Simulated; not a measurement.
Species: Os V. Configuration: [Xe] 4f14 5d4.

All-electron calculation, scalar-relativistic Kohn-Sham, r2SCAN, spin-polarised, spherical densities, finite nucleus; open shells are filled with parallel spins first (spin-orbit coupling, left out, can overturn this in heavy ions); meta-GGA in the generalised Kohn-Sham scheme; Fermi nuclear charge, rms radius 5.4126 fm. Program: a radial shooting solver on a logarithmic mesh with Libxc functionals.

Energy parts (eV):
total: -469375.49
kinetic: 520075.38
electron-nucleus: -1159849.96
Hartree: 179582.42
exchange-correlation: -9183.33

Orbitals (lengths in bohr, moments of r in powers of bohr; <r^-3> diverges for s and p1/2):
1s down: occ. 1; eigenvalue (eV) -73988.63
1s up: occ. 1; eigenvalue (eV) -73988.61
2s up: occ. 1; eigenvalue (eV) -12951.34
2s down: occ. 1; eigenvalue (eV) -12950.90
2p up: occ. 3; eigenvalue (eV) -11281.99; <r^-3> 21900
2p down: occ. 3; eigenvalue (eV) -11281.66; <r^-3> 21900
3s up: occ. 1; eigenvalue (eV) -3059.620
3s down: occ. 1; eigenvalue (eV) -3059.584
3p up: occ. 3; eigenvalue (eV) -2567.198; <r^-3> 4950
3p down: occ. 3; eigenvalue (eV) -2567.127; <r^-3> 4949
3d up: occ. 5; eigenvalue (eV) -2015.838; <r^-3> 625.6
3d down: occ. 5; eigenvalue (eV) -2015.594; <r^-3> 625.5
4s up: occ. 1; eigenvalue (eV) -688.1278
4s down: occ. 1; eigenvalue (eV) -687.7994
4p up: occ. 3; eigenvalue (eV) -525.8815; <r^-3> 1161
4p down: occ. 3; eigenvalue (eV) -525.6000; <r^-3> 1159
4d up: occ. 5; eigenvalue (eV) -323.3619; <r^-3> 127.0
4d down: occ. 5; eigenvalue (eV) -323.0195; <r^-3> 127.0
5s up: occ. 1; eigenvalue (eV) -140.2003
5s down: occ. 1; eigenvalue (eV) -137.5294
4f up: occ. 7; eigenvalue (eV) -98.7889; <r^-3> 22.88
5p up: occ. 3; eigenvalue (eV) -98.6533; <r^-3> 181.5
4f down: occ. 7; eigenvalue (eV) -98.1739; <r^-3> 23.04
5p down: occ. 3; eigenvalue (eV) -95.0847; <r^-3> 189.3
5d up: occ. 4; eigenvalue (eV) -49.8864; <r^-3> 12.59
5d down: occ. 0; eigenvalue (eV) -45.0353; <r^-3> 13.28
6s up: occ. 0; eigenvalue (eV) -41.1776
6s down: occ. 0; eigenvalue (eV) -36.6822
6p up: occ. 0; eigenvalue (eV) -30.8603; <r^-3> 34.25

The highest occupied level is 5d up at -49.886 eV. Summed over all electrons, <r^2> = 32.42 bohr^2, which gives a Langevin (diamagnetic) susceptibility term of -25.7 x 10^-6 cm^3/mol. The spin density at the nucleus is -28.66 e/bohr^3 (1s 0.02, 2s -3.81, 3s 1.05, 4s 5.91, 5s -31.82). The density falls to 0.001 e/bohr^3 at r = 3.14 bohr.

Timing: the calculation behind this took 0.25 s of wall time on one thread (processor not recorded).
